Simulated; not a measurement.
Reactions of C3H9NSi (`C=CCN[SiH3]`).

Gas-phase electronic energies from the program, PBE0-D4/def2-TZVP geometries. CCSD(T)/CBS is the MP2 limit (def2-TZVPP, def2-QZVPP) plus CCSD(T) − MP2 in def2-TZVPP, frozen cores. This one scheme is used for every species. DFT in def2-TZVPP. Elements past krypton have def2 core potentials. For Br, Ga, I, In outer-core shells are correlated without core-valence functions, which leaves a few kJ/mol of doubt a bond. Scalar relativity is left out up to krypton. Each species was taken in one conformer, which may not be the lowest.

```csv
reaction,CCSD(T)/CBS(def2) (kJ/mol)
`C=CCN[SiH3]` + `[OH][GaH2]` → `C=C[O][GaH2]` + `CN[SiH3]`,37
`C=CCN[SiH3]` + `CCNCC` → `C=CCN(CC)CC` + `N[SiH3]`,-16
`C=CCN[SiH3]` + `SC1CO1` → `[SiH3]SC1CO1` + `C=CCN`,-8
`C=CCN[SiH3]` + `CC(=N)O` → `C/C(O)=N\[SiH3]` + `C=CCN`,7
`C=CCN[SiH3]` + `[OH][Ga]([Cl])[Cl]` → `[SiH3][O][Ga]([Cl])[Cl]` + `C=CCN`,?
`C=CCN[SiH3]` + HI → `C=CI` + `CN[SiH3]`,18
`C=CCN[SiH3]` + `OBCl` → `[SiH3]OBCl` + `C=CCN`,?
`C=CCN[SiH3]` + H₂S → `[SiH3]NCS` + `C=C`,21
`C=CCN[SiH3]` + `[OH][InH][Br]` → `[SiH3][O][InH][Br]` + `C=CCN`,-57
`C=CCN[SiH3]` + `OB(O)O` → `C=CCOB(O)O` + `N[SiH3]`,?
```

Question: Fill in the missing values. (An estimate is asked.)

Answer: The calculation gave: `C=CCN[SiH3]` + `[OH][Ga]([Cl])[Cl]` → `[SiH3][O][Ga]([Cl])[Cl]` + `C=CCN`: -46.4 kJ/mol; `C=CCN[SiH3]` + `OBCl` → `[SiH3]OBCl` + `C=CCN`: -33.6 kJ/mol; `C=CCN[SiH3]` + `OB(O)O` → `C=CCOB(O)O` + `N[SiH3]`: +16.4 kJ/mol.

Largest T1 diagnostic: 0.015, for `C=C[O][GaH2]`.

Wall times of runs on species here (2 to 23 atoms): PBE0-D4/def2-TZVPP single point (25 runs), 0.25 to 6 s each on 2 to 4 threads, plus one NVIDIA H100 GPU for 2 of the runs; PBE0-D4/def2-TZVP vibrational analysis (19 runs), 2.9 s to 4.2 min each on 2 to 4 threads. They ran on various AMD EPYC and Arm Neoverse processors (where recorded). Some hosts and some GPUs were shared, and the program was a development build.
